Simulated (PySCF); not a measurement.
Isomers of C5H14GaN.

All values: CAM-B3LYP/def2-SVPD (PySCF) at PBE0-D3(BJ)/def2-SVP geometries, gas phase, one conformer each. Core orbitals are frozen in the response; Δα² is half the sum of the squared differences of the principal polarisabilities. The calculation is non-relativistic, for gallium too.

**Question.** Rank by dipole moment, highest first.
A. `[CH3:1][N+:2]([CH3:3])([GaH3-:4])[CH:5]1[CH2:6][CH2:7]1` with C1–N2–C5–C6 83°
B. `[CH2:1]=[CH:2][CH2:3][N+:4]([CH3:5])([CH3:6])[GaH3-:7]` with C1–C2–C3–N4 113°, C2–C3–N4–C5 -63°
C. `[CH3:1][N+:2]1([CH3:3])[CH2:4][CH2:5][CH2:6][GaH2-:7]1` with C1–N2–C4–C5 75°, N2–C4–C5–C6 55°, C4–C5–C6–Ga7 -35°, C5–C6–Ga7–N2 10°
D. `[CH3:1][CH2:2]/[CH:3]=[C:4](\[CH3:5])[GaH2-:6][NH3+:7]` with C1–C2–C3–C4 -174°, C3–C4–Ga6–N7 100°

**Answer.** B (4.87 D), D (4.71 D), A (4.50 D), C (4.07 D).

**Question.** Rank by polarisability anisotropy Δα, lowest first.
A. `[CH2:1]=[CH:2][CH2:3][N+:4]([CH3:5])([CH3:6])[GaH3-:7]` with C1–C2–C3–N4 113°, C2–C3–N4–C5 -63°
B. `[CH3:1][N+:2]1([CH3:3])[CH2:4][CH2:5][CH2:6][GaH2-:7]1` with C1–N2–C4–C5 75°, N2–C4–C5–C6 55°, C4–C5–C6–Ga7 -35°, C5–C6–Ga7–N2 10°
C. `[CH3:1][N+:2]([CH3:3])([GaH3-:4])[CH:5]1[CH2:6][CH2:7]1` with C1–N2–C5–C6 83°
D. `[CH3:1][CH2:2]/[CH:3]=[C:4](\[CH3:5])[GaH2-:6][NH3+:7]` with C1–C2–C3–C4 -174°, C3–C4–Ga6–N7 100°
E. `[CH2:1]=[CH:2][CH2:3][C@@H:4]([CH3:5])[GaH2-:6][NH3+:7]` with C1–C2–C3–C4 -112°, C2–C3–C4–C5 -72°, C3–C4–Ga6–N7 159°

**Answer.** C (1.12 Å³), B (1.45 Å³), E (3.03 Å³), A (3.95 Å³), D (5.55 Å³).

**Question.** Rank by mean static polarisability, lowest first.
A. `[CH3:1][N+:2]1([CH3:3])[CH2:4][CH2:5][CH2:6][GaH2-:7]1` with C1–N2–C4–C5 75°, N2–C4–C5–C6 55°, C4–C5–C6–Ga7 -35°, C5–C6–Ga7–N2 10°
B. `[CH2:1]=[CH:2][CH2:3][C@@H:4]([CH3:5])[GaH2-:6][NH3+:7]` with C1–C2–C3–C4 -112°, C2–C3–C4–C5 -72°, C3–C4–Ga6–N7 159°
C. `[CH2:1]=[CH:2][CH2:3][N+:4]([CH3:5])([CH3:6])[GaH3-:7]` with C1–C2–C3–N4 113°, C2–C3–N4–C5 -63°
D. `[CH3:1][CH2:2][C@@H:3]1[CH2:4][C@H:5]1[GaH2-:6][NH3+:7]` with C1–C2–C3–C4 152°, C4–C5–Ga6–N7 132°
E. `[CH3:1][CH2:2]/[CH:3]=[C:4](\[CH3:5])[GaH2-:6][NH3+:7]` with C1–C2–C3–C4 -174°, C3–C4–Ga6–N7 100°

**Answer.** A (14.57 Å³), D (15.08 Å³), C (15.38 Å³), B (15.62 Å³), E (15.92 Å³).

All values together:

| SMILES | μ (D) | HOMO (eV) | LUMO (eV) | α (Å³) | Δα (Å³) | ΔSCF removal energy (eV) |
| --- | --- | --- | --- | --- | --- | --- |
| C[N+]1(C)CC[CH2][GaH2-]1 | 4.07 | -8.11 | 0.93 | 14.57 | 1.45 | 8.79 |
| C[N+](C)([GaH3-])C1CC1 | 4.50 | -8.84 | 0.98 | 14.68 | 1.12 | 9.74 |
| CC[C@@H]1C[C@H]1[GaH2-][NH3+] | 4.57 | -8.05 | 0.35 | 15.08 | 3.15 | 8.67 |
| C=CC[C@@H](C)[GaH2-][NH3+] | 4.96 | -7.78 | 0.23 | 15.62 | 3.03 | 8.37 |
| CC/C=[C](\C)[GaH2-][NH3+] | 4.71 | -7.75 | 0.30 | 15.92 | 5.55 | 8.34 |
| C=CC[N+](C)(C)[GaH3-] | 4.87 | -8.81 | 0.53 | 15.38 | 3.95 | – |

Conformers: `[CH3:1][N+:2]1([CH3:3])[CH2:4][CH2:5][CH2:6][GaH2-:7]1` with C1–N2–C4–C5 75°, N2–C4–C5–C6 55°, C4–C5–C6–Ga7 -35°, C5–C6–Ga7–N2 10°; `[CH3:1][N+:2]([CH3:3])([GaH3-:4])[CH:5]1[CH2:6][CH2:7]1` with C1–N2–C5–C6 83°; `[CH3:1][CH2:2][C@@H:3]1[CH2:4][C@H:5]1[GaH2-:6][NH3+:7]` with C1–C2–C3–C4 152°, C4–C5–Ga6–N7 132°; `[CH2:1]=[CH:2][CH2:3][C@@H:4]([CH3:5])[GaH2-:6][NH3+:7]` with C1–C2–C3–C4 -112°, C2–C3–C4–C5 -72°, C3–C4–Ga6–N7 159°; `[CH3:1][CH2:2]/[CH:3]=[C:4](\[CH3:5])[GaH2-:6][NH3+:7]` with C1–C2–C3–C4 -174°, C3–C4–Ga6–N7 100°; `[CH2:1]=[CH:2][CH2:3][N+:4]([CH3:5])([CH3:6])[GaH3-:7]` with C1–C2–C3–N4 113°, C2–C3–N4–C5 -63°.

A dash marks a removal energy that wasn't run or isn't settled.

**Question.** By how much does the ΔSCF value exceed −ε(HOMO) over the species that have both?

**Answer.** By 0.58 to 0.91 eV, 0.68 eV on average, over 5 species.

Timing: 6 timed runs behind this (TDDFT CAM-B3LYP/def2-SVPD; inputs of 21 atoms) took 14 to 26 min of wall time each (median 17 min), on one thread of various AMD EPYC, Arm Neoverse and Intel Xeon processors (where recorded). Some hosts were shared with other jobs, which can slow a run.
